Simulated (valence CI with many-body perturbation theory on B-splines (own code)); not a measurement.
**Ts⁷⁷⁺: magnetic and hyperfine properties of the levels**

Level of theory: valence CI with perturbative core correlation (CI+MBPT): four valence electrons over a frozen Dirac-Fock core [Kr], a basis of 7 s, 7 p, 8 d, 6 f, 4 g, 1 h functions for each j, with the one-electron correlation potential Σ1, the two-electron term Σ2, the three-electron term Σ3, Breit, model QED; selected CI, second order for the rest, scaled by the run's own slope (own B-spline code, finite nucleus).

No measured spectrum was set against this ion. As an estimate, large intervals hold to a few tenths of a per cent, small ones and those within an open d or f shell to about a per cent. Excitations out of the core, of the other parity, are not computed and may begin above about 271 eV (a cautious bound); beyond it only levels of the ground parity were kept, without lifetimes. The start configuration was taken from a lighter ion of the sequence.

A/g_I is the dipole constant over the nuclear g factor μ/I (μ in nuclear magnetons, uniformly magnetised nucleus), B/Q the quadrupole constant per barn. Both hold the static response of the core; the bare values leave it out. Large factors of s and p1/2 electrons are usually good to 5 to 10 %; those of open d and f shells near neutrality can be off by tens of per cent, and small factors of p3/2, d and f electrons come from cancelling terms and can be off by a factor of two or in sign, in half-filled shells by more. B is blank for J = 1/2, where it vanishes, and for nearly pure S terms. Energies count from the lowest level. Levels with J = 0 are left out.

Levels are named by their leading jj configuration (3d3/2^4 stands for four electrons in 3d with j = 3/2), which in mixed levels can hold well under half, so a name can repeat and another be missing. Letters in brackets count levels of one name in rising energy.

```tsv
Level	E (eV)	g	A/g_I (MHz)	A/g_I bare	B/Q (MHz/b)	B/Q bare
(4d3/2^3 4d5/2) J=1	190.21	1.488	-33200	-25900	26500	24700
(4d3/2^3 4d5/2) J=4	199.34	1.040	105000	109000	-17600	-20400
(4d3/2^3 4d5/2) J=2	202.63	1.156	69100	73800	151000	146000
(4d3/2^3 4d5/2) J=3	204.62	1.076	94700	98800	115000	110000
(4d3/2^2 4d5/2^2) J=2 [a]	386.24	1.362	1650	7500	57800	55600
(4d3/2^2 4d5/2^2) J=4 [a]	389.58	1.120	81000	85400	-68000	-67500
(4d3/2^2 4d5/2^2) J=3 [a]	390.91	1.194	56900	61800	22600	21400
(4d3/2^2 4d5/2^2) J=5	393.38	1.078	92400	96200	89600	84900
(4d3/2^2 4d5/2^2) J=6	395.87	1.055	100000	104000	117000	111000
(4d3/2^2 4d5/2^2) J=1	397.95	1.001	120000	123000	25700	24300
(4d3/2^2 4d5/2^2) J=3 [b]	399.01	1.021	112000	116000	13600	13000
(4d3/2^2 4d5/2^2) J=4 [b]	400.46	1.027	108000	111000	-7920	-6280
(4d3/2^2 4d5/2^2) J=2 [b]	401.70	1.054	100000	104000	72500	69700
(4d3/2^2 4d5/2^2) J=2 [c]	410.97	0.938	138000	141000	-23300	-23100
(4d3/2^2 4d5/2^2) J=4 [c]	414.70	1.158	68700	73300	177000	170000
(4d3/2^2 4d5/2^2) J=2 [d]	425.24	1.062	99700	104000	-99100	-94500
```

The run behind this needed 37 s on one thread of Intel Xeon at 2.3 GHz. The host was shared with other jobs, which can slow a run.
